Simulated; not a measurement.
Bh14+, configuration [Rn] 5f7.

All-electron calculation, scalar-relativistic Kohn-Sham, PBE, spin-polarised, spherical densities, point nucleus; open shells are filled with parallel spins first (spin-orbit coupling, left out, can overturn this in heavy ions). Program: a radial shooting solver on a logarithmic mesh with Libxc functionals.

Energy parts (eV):
| part | energy |
|---|---|
| total | -1129429.45 |
| kinetic | 1458475.40 |
| electron-nucleus | -2951693.22 |
| Hartree | 380506.50 |
| exchange-correlation | -16718.14 |

Orbitals (lengths in bohr, moments of r in powers of bohr; r(90%) holds 90 % of the orbital's charge):
orbital,occ.,eigenvalue (eV),r(90%)
1s down,1,-171084.7,0.0201
1s up,1,-171084.7,0.0201
2s up,1,-34298.77,0.0704
2s down,1,-34298.70,0.0704
2p up,3,-26499.00,0.0725
2p down,3,-26498.91,0.0725
3s up,1,-9283.287,0.171
3s down,1,-9281.400,0.171
3p up,3,-7190.888,0.187
3p down,3,-7188.794,0.187
3d up,5,-5824.261,0.177
3d down,5,-5822.574,0.177
4s up,1,-2786.720,0.354
4s down,1,-2785.521,0.354
4p up,3,-2108.871,0.397
4p down,3,-2107.904,0.397
4d up,5,-1587.999,0.418
4d down,5,-1586.881,0.418
4f up,7,-1087.236,0.413
4f down,7,-1085.428,0.413
5s up,1,-898.5773,0.691
5s down,1,-893.2926,0.690
5p up,3,-673.7950,0.793
5p down,3,-667.3032,0.792
5d up,5,-484.1372,0.900
5d down,5,-477.2241,0.901
6s up,1,-346.9879,1.32
6s down,1,-342.3592,1.33
5f up,7,-304.5511,1.07
5f down,0,-297.8810,1.08
6p up,3,-274.5918,1.54
6p down,3,-271.4534,1.55
6d up,0,-209.7443,1.81
6d down,0,-207.7299,1.83
7s up,0,-180.2874,2.30
7s down,0,-179.0078,2.31
7p up,0,-151.5621,2.62
7p down,0,-150.5803,2.63
6f up,0,-149.9277,2.25
6f down,0,-148.6985,2.27

The highest occupied level is 6p down at -271.45 eV. The configuration is held as typed, so some empty levels lie below it. The density falls to 0.001 e/bohr^3 at r = 2.29 bohr.

The run behind this needed 0.37 s of wall time on one thread (processor not recorded).
